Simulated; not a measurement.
All-electron atom: the californium ion Cf46+ in [Kr] 4d10 4f6 (the NIST ground configuration). Calculated with a radial shooting solver on a logarithmic mesh with Libxc functionals: scalar-relativistic Kohn-Sham, r2SCAN, spin-polarised, spherical densities, finite nucleus; open shells are filled with parallel spins first (spin-orbit coupling, left out, can overturn this in heavy ions); meta-GGA in the generalised Kohn-Sham scheme; Fermi nuclear charge, rms radius 5.84 fm (estimated from 0.836 A^(1/3) + 0.57 fm).

Unscreened Slater integrals over Kohn-Sham orbitals (hartree). They are taken over the spin-up orbitals.

integral     value
F0(4f,4f)   3.2295
F2(4f,4f)   1.7296
F4(4f,4f)   1.1338
F6(4f,4f)  0.83125
F0(4f,4d)   3.0705
F2(4f,4d)   1.5303
F4(4f,4d)  0.99383
G1(4f,4d)   1.5564
G3(4f,4d)   1.0792
G5(4f,4d)  0.79466
F0(4f,4p)   3.0847
F2(4f,4p)   1.5583
G2(4f,4p)   1.2333
G4(4f,4p)  0.90701
F0(4f,4s)   3.2021
G3(4f,4s)   1.1506
F0(4d,4d)   2.9850
F2(4d,4d)   1.5210
F4(4d,4d)   1.0348
F0(4d,4p)   2.9943
F2(4d,4p)   1.5333
G1(4d,4p)   1.9146
G3(4d,4p)   1.2236
F0(4d,4s)   3.0910
G2(4d,4s)   1.5386
F0(4p,4p)   3.0117
F2(4p,4p)   1.5662
F0(4p,4s)   3.1077
G1(4p,4s)   2.0683
F0(4s,4s)   3.2186

Derived for the open shells (J is the average intra-shell exchange parameter used in DFT+U). 4f: F4/F2 = 0.656, F6/F2 = 0.481, J = (286 F2 + 195 F4 + 250 F6)/6435 = 0.1435 hartree.

Cost: the run behind this took 0.18 s on one thread (processor not recorded).
